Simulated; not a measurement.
Reactions of C3H7NSe, SMILES `C=C([SeH])CN`.

Program: an electronic-structure code. Geometries: PBE0-D4/def2-TZVP. ΔE: electronic, gas phase. CCSD(T)/CBS adds triple-zeta CCSD(T) − MP2 to the extrapolated MP2 energy (def2 sets, frozen cores). This one scheme is used for every species. For Ge, Se outer-core shells are correlated without core-valence functions, which leaves a few kJ/mol of doubt a bond. Scalar relativity is left out up to krypton. Each species was taken in one conformer, which may not be the lowest.

**Question.** Order these by ΔE at CCSD(T)/CBS, lowest first. (Estimate.)
A. `C=C([SeH])CN` + `[AlH3]` → `[AlH2][SeH]` + `C=CCN`
B. `C=C([SeH])CN` + `CC[SiH3]` → `CC[SiH2][SeH]` + `C=CCN`
C. `C=C([SeH])CN` + `CB(N)Cl` → `CB(Cl)[SeH]` + `C=C(N)CN`
D. `C=C([SeH])CN` + PH₃ → `P[SeH]` + `C=CCN`
E. `C=C([SeH])CN` + `Cl[CH2][GeH3]` → `Cl[CH2][GeH2][SeH]` + `C=CCN`

**Answer.** A (-156.7 kJ/mol), B (-91.7 kJ/mol), E (-82.7 kJ/mol), D (-38.4 kJ/mol), C (+56.6 kJ/mol).

Largest T1 diagnostic: 0.013, for PH₃.

Wall-clock times of runs on species here: PBE0-D4/def2-TZVP vibrational analysis (10 runs), 6 s to 2.2 min each. They ran on 2 to 4 threads of various AMD EPYC, Arm Neoverse and Intel Xeon processors (where recorded). Some shared hosts; development build.
